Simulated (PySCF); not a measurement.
AlClFH2N. Atoms are numbered in the order given.

```xyz
6

Al    -0.0684     0.4033     0.0000
F     -1.5949     1.0557     0.0000
Cl     0.1362    -1.6790     0.0000
N      1.3337     1.4563     0.0000
H      2.2960     1.1338     0.0000
H      1.2959     2.4707     0.0000
```

Coordinates come from a B3LYP-D3(BJ)/def2-SVP optimisation. The values are those of a single conformer.

Computed with PySCF with PBE0/def2-TZVPD.

Mulliken values depend strongly on the basis, most of all with diffuse functions as here. ESP charges are fitted to the potential on shells at 1.4 to 2.0 van der Waals radii. Atomic charges (e):

```tsv
atom	ESP fit	meta-Löwdin	Mulliken	IAO
Al1	1.11	1.16	0.52	1.29
F2	-0.43	-0.55	-0.33	-0.58
Cl3	-0.31	-0.34	-0.30	-0.36
N4	-1.20	-0.76	-0.29	-0.92
H5	0.39	0.25	0.20	0.29
H6	0.44	0.25	0.19	0.28
```
